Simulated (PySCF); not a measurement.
Bonds: Al1-Br2 2.325 Å, Al1-Br3 2.323 Å, Al1-Br4 2.324 Å, Al1-Br5 2.322 Å.

Total charge -1.

Geometry: PBE0-D3(BJ)/def2-SVP; GIAO absolute shieldings from PySCF 2.14.0 with density-fitted response routines, gas phase, non-relativistic, averaged over equivalent atoms.

At PBE/pcSseg-1 (pcSseg-2 on Al) (207 basis functions, 34 s wall time on 1 thread of an Arm Neoverse V1, shared host):
```tsv
atoms	σ (ppm)
Al1	414.9
Br2/Br3/Br4/Br5	2506.6
```

**Question.** Predict the values at PBE0/pcSseg-1 (pcSseg-2 on Al) on the same geometry.

**Answer.** 
| atoms | σ at PBE0/pcSseg-1 (pcSseg-2 on Al) | change |
| --- | --- | --- |
| Al1 | 431.6 | +16.7 |
| Br2/Br3/Br4/Br5 | 2581.5 | +74.9 |

The largest change is at Br2/Br3/Br4/Br5 (bromine bonded to Al). Cost: 207 basis functions, 46 s wall time on 1 thread of an Arm Neoverse V1, shared host.

Relativistic effects, spin–orbit coupling among them, are left out; they matter for Br and for the light atoms bonded to it.
